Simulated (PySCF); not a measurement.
Al2H4O4, SMILES [OH][Al]([OH])[Al]([OH])[OH]. Heavy atoms are numbered as in [Al:1]([OH:2])([OH:3])[Al:4]([OH:5])[OH:6]. Hydrogens are named by the atom that carries them.

Coordinates come from a B3LYP-D3(BJ)/def2-SVP optimisation. The structure was generated by enumeration; whether it is a known compound was not checked. Other conformers were not sampled.

All values below come from PBE0/def2-TZVP in PySCF.

ESP charges are fitted to the potential on shells at 1.4 to 2.0 van der Waals radii. Atomic charges (e), one atom of each kind:

```tsv
atom	IAO	meta-Löwdin	Mulliken	ESP fit	Löwdin
Al1	0.94	0.88	0.51	0.83	-0.07
O2 (OH)	-0.83	-0.78	-0.56	-0.86	-0.14
H on O2	0.36	0.34	0.31	0.45	0.17
```
